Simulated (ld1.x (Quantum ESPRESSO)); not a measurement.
u(r) = r·R(r): atom against pseudo-atom (nobelium)

Columns: radius, all-electron u(r) and pseudo u(r) of the 5f shell (level -8.03 eV) of nobelium in the configuration [Rn] 5f14 6d0 7s1 7p1; LDA (PZ), scalar-relativistic, TM scheme, ld1.x (Quantum ESPRESSO) 7.5.

```json
{"r (bohr)": "0.200", "all-electron": "0.5634", "pseudo": "-0.0486"}
{"r (bohr)": "0.400", "all-electron": "-0.2192", "pseudo": "-0.4499"}
{"r (bohr)": "0.600", "all-electron": "-0.9061", "pseudo": "-0.9478"}
{"r (bohr)": "0.800", "all-electron": "-1.0563", "pseudo": "-1.0667"}
{"r (bohr)": "1.000", "all-electron": "-0.9598", "pseudo": "-0.9600"}
{"r (bohr)": "1.200", "all-electron": "-0.8011", "pseudo": "-0.8011"}
{"r (bohr)": "1.400", "all-electron": "-0.6482", "pseudo": "-0.6482"}
{"r (bohr)": "1.600", "all-electron": "-0.5195", "pseudo": "-0.5195"}
{"r (bohr)": "1.800", "all-electron": "-0.4161", "pseudo": "-0.4161"}
{"r (bohr)": "2.000", "all-electron": "-0.3343", "pseudo": "-0.3343"}
{"r (bohr)": "2.200", "all-electron": "-0.2698", "pseudo": "-0.2698"}
{"r (bohr)": "2.400", "all-electron": "-0.2188", "pseudo": "-0.2188"}
{"r (bohr)": "2.600", "all-electron": "-0.1784", "pseudo": "-0.1784"}
{"r (bohr)": "2.800", "all-electron": "-0.1461", "pseudo": "-0.1461"}
{"r (bohr)": "3.000", "all-electron": "-0.1202", "pseudo": "-0.1202"}
{"r (bohr)": "3.200", "all-electron": "-0.0993", "pseudo": "-0.0993"}
{"r (bohr)": "3.400", "all-electron": "-0.0823", "pseudo": "-0.0823"}
{"r (bohr)": "3.600", "all-electron": "-0.0685", "pseudo": "-0.0685"}
{"r (bohr)": "3.800", "all-electron": "-0.0572", "pseudo": "-0.0572"}
{"r (bohr)": "4.000", "all-electron": "-0.0478", "pseudo": "-0.0478"}
{"r (bohr)": "4.200", "all-electron": "-0.0401", "pseudo": "-0.0401"}
{"r (bohr)": "4.400", "all-electron": "-0.0337", "pseudo": "-0.0337"}
{"r (bohr)": "4.600", "all-electron": "-0.0284", "pseudo": "-0.0284"}
{"r (bohr)": "4.800", "all-electron": "-0.0239", "pseudo": "-0.0239"}
{"r (bohr)": "5.000", "all-electron": "-0.0202", "pseudo": "-0.0202"}
{"r (bohr)": "5.200", "all-electron": "-0.0171", "pseudo": "-0.0171"}
```

Task: How many radial nodes do the two functions have?

Result: The all-electron 5f function has n − l − 1 = 1; the pseudo-wave has 0, since the states of the same l below it are removed with the core.

Task: At about which radius was the pseudo-wave matched?

Result: 1.10 bohr, where the columns begin to agree (steps of 0.20 bohr).

Task: Is the pseudo-wave norm-conserving?

Result: Yes: the TM scheme keeps the norm inside the radius equal to the all-electron one, which fixes the energy derivative of the logarithmic derivative at the level.

Cost: the calculation behind this took 3.3 s (wall time) on one thread (processor not recorded).
